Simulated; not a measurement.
Ionisation ladder of iodine, from I44+ to I52+. Each ion is in the ground configuration listed by NIST, and IE = E(next ion) - E(this ion), with E = 0 for the bare nucleus. All-electron calculation, scalar-relativistic Kohn-Sham, LDA (Slater exchange, VWN5 correlation), spin-polarised, spherical densities, finite nucleus; open shells are filled with parallel spins first (spin-orbit coupling, left out, can overturn this in heavy ions); Fermi nuclear charge, rms radius 4.75 fm. Program: a radial shooting solver on a logarithmic mesh with Libxc functionals.

species	configuration	IE, Delta-SCF (eV)	-e(HOMO) (eV)	HOMO	<r> HOMO (bohr)	IE, NIST (eV)	kind	error (eV)
I44+	[He] 2s2 2p5	7661.1	7552.6	2p down	0.0994	7563	theory	+98.1
I45+	[He] 2s2 2p4	7879.5	7773.4	2p down	0.0986	7811	theory	+68.5
I46+	[He] 2s2 2p3	8176.9	8062.8	2p up	0.0975	8044	theory	+132.9
I47+	[He] 2s2 2p2	8407.9	8294.5	2p up	0.0968	8601	theory	-193.1
I48+	[He] 2s2 2p1	8635.1	8524.3	2p up	0.0960	8867	theory	-231.9
I49+	[He] 2s2	9204.4	9120.4	2s	0.111	9196	theory	+8.4
I50+	[He] 2s1	9425.5	9341.2	2s up	0.110	9421.1	theory	+4.4
I51+	[He]	38751	38412	1s	0.0271	38717.0	theory	+33.6
I52+	1s1	39698	39358	1s up	0.0269	39721.5	theory	-23.5

Reference values: NIST Atomic Spectra Database (exp. = measured, semi-emp. = semi-empirical, theory = theoretical value adopted there). The ionisation energy per charge of the ion left behind rises most, in proportion, at I51+ ([He]), from 184.81 to 745.20 eV. Open shells are spherical and high-spin; term and fine-structure splittings are not resolved. Spin-orbit splitting is averaged out at the scalar-relativistic level.

Timing: 9 timed runs behind this took 0.02 to 0.07 s of wall time each (median 0.05 s), on one thread (processor not recorded).
